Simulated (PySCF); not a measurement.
Where the electron goes

Compound: C6H21BN3P.
Structure used (PBE0-D3(BJ)/def2-SVP), in Å, numbered top down from 1:
```xyz
32
C6H21BN3P angstrom
B     -0.078    0.089    2.365
P      0.013    0.017    0.469
N      0.786   -1.366   -0.102
C      0.866   -1.696   -1.504
C      1.669   -2.118    0.758
N     -1.487   -0.092   -0.336
C     -2.352    1.069   -0.288
C     -2.218   -1.337   -0.218
N      0.631    1.429   -0.215
C      0.668    1.660   -1.638
C      1.486    2.292    0.567
H     -0.756    1.089    2.569
H     -0.672   -0.945    2.649
H      1.039    0.152    2.858
H      0.072   -1.182   -2.062
H      1.843   -1.422   -1.946
H      0.726   -2.782   -1.649
H      1.531   -1.810    1.802
H      2.732   -1.971    0.488
H      1.449   -3.198    0.684
H     -2.955    1.106    0.640
H     -1.758    1.990   -0.342
H     -3.045    1.051   -1.146
H     -1.527   -2.189   -0.232
H     -2.913   -1.439   -1.068
H     -2.809   -1.392    0.716
H      1.657    1.427   -2.079
H      0.448    2.721   -1.856
H     -0.094    1.052   -2.142
H      1.209    3.349    0.407
H      2.553    2.176    0.296
H      1.373    2.066    1.635
```

Level of theory: TDDFT PBE0/def2-SVPD, vertical, gas phase, core orbitals frozen in the response (PySCF).

Kohn–Sham orbitals with the atoms that hold most of them (Löwdin shares over 4%, at most four atoms; ? is withheld):

```
orbital  ε (eV)                              atoms
 HOMO-3   -8.07  B1 38%, H13 14%, H14 14%, H12 10%
 HOMO-2   -7.43       N3 24%, N9 24%, P2 7%, C5 5%
 HOMO-1   -6.64                                  ?
   HOMO   -6.45      N9 30%, N3 30%, C5 4%, C11 4%
   LUMO    0.33                                  ?
 LUMO+1    1.03     H28 9%, H17 8%, C10 8%, C11 7%
 LUMO+2    1.05     C7 12%, C8 10%, H23 9%, H25 8%
```

**Question.** Which atoms hold the LUMO, and with what shares?

**Answer.** C4 (bonded to N and 3 H) 9%; C10 (bonded to N and 3 H) 9%; H16 (bonded to C) 6%; H27 (bonded to C) 6%. By element: carbon 18% or more, hydrogen 12% or more.

**Question.** Which atoms hold the HOMO-1, and with what shares?

**Answer.** N6 (bonded to 2 C and P) 47%; B1 (bonded to P and 3 H) 8%; P2 (bonded to B and 3 N) 8%; C8 (bonded to N and 3 H) 7%.

**Question.** The HOMO–LUMO gap is 6.77 eV. Where does the response calculation put the lowest singlet, and from which orbitals?

**Answer.** S1 is at 5.74 eV (f = 0.0077), 1.04 eV below the gap, made of HOMO→LUMO (95%). 

**Question.** Give energy, strength and leading configuration of S1 and S2, and follow the Löwdin shares of the leading atoms from the occupied to the empty orbital.

**Answer.** 
- S1 (5.74 eV, f 0.0077), HOMO→LUMO (95%): N9 30% → at most 6%, N3 30% → at most 6%, C4 at most 5% → 9%, C10 at most 5% → 9%
- S2 (6.03 eV, f 0.0040), HOMO-1→LUMO (93%): N6 47% → at most 6%, B1 8% → at most 6%, C4 at most 7% → 9%, C10 at most 7% → 9%

One conformer stands for the species.

Run time: the TDDFT PBE0/def2-SVPD run behind this (32 atoms in its input) took 5.5 min (wall time) on one thread of Arm Neoverse V1, with a peak memory of 2.3 GiB. The host was shared, so the time is rough.
